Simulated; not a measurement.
Program: an electronic-structure code. Geometries: PBE0-D4/def2-TZVP. ΔE: electronic, gas phase. CCSD(T)/CBS adds triple-zeta CCSD(T) − MP2 to the extrapolated MP2 energy (def2 sets, frozen cores). Functionals use def2-TZVPP. B3LYP here is the variant with VWN-RPA as its local correlation; programs differ in this. HSE06 is defined as in plane-wave codes. For Ge outer-core shells are correlated without core-valence functions, which leaves a few kJ/mol of doubt a bond. Scalar relativity is left out up to krypton. Each species was taken in one conformer, which may not be the lowest.

Consider the redistribution: `[SiH3]N[CH2][GeH3]` + `BNC(=O)S` → `O=C(S)[NH][GeH3]` + `BCN[SiH3]`.

(1) Is it downhill or uphill in electronic energy at CCSD(T)/CBS, and by how much? (Best estimate.)

(2) What do these levels give: B3LYP-D4, BHLYP-D4, ωB97X-V, HSE06, HF/def2-SVP, MP2/def2-QZVPP? (Estimate.)

Largest T1 diagnostic among the species: 0.016.

Results:

(1) The program gave: Uphill: ΔE = +78.2 kJ/mol.

(2) Computed: B3LYP-D4 78.0, BHLYP-D4 73.8, ωB97X-V 72.2, HSE06 77.4, HF/def2-SVP 72.0, MP2/def2-QZVPP 77.4 kJ/mol.

At CCSD(T), def2-SVP lies +11.0 kJ/mol from the extrapolated value and def2-TZVPP +1.1 kJ/mol. Leaving LDA and LC-ωPBE aside and taking each functional with its dispersion term where it has one, the values, not all of them listed here, spread over 9.2 kJ/mol, from B97M-V to BLYP-D4. From BLYP to BHLYP (50 % exact exchange), in def2-TZVPP and without D4, ΔE moves by −7.1 kJ/mol.

Wall times of runs on species here (9 to 13 atoms): BLYP-D4/def2-TZVPP single point (4 runs), 1.6 to 4.1 s each; CCSD(T)/def2-SVP single point (4 runs), 3 to 13 s each; wB97X-V/def2-TZVPP single point (4 runs), 5.5 to 11 s each; CCSD(T)/def2-TZVPP single point (4 runs), 64 s to 5.3 min each. They ran on 2 to 4 threads of various Arm Neoverse and Intel Xeon processors (where recorded). Some hosts were shared, so the times are rough. The program was a development build.
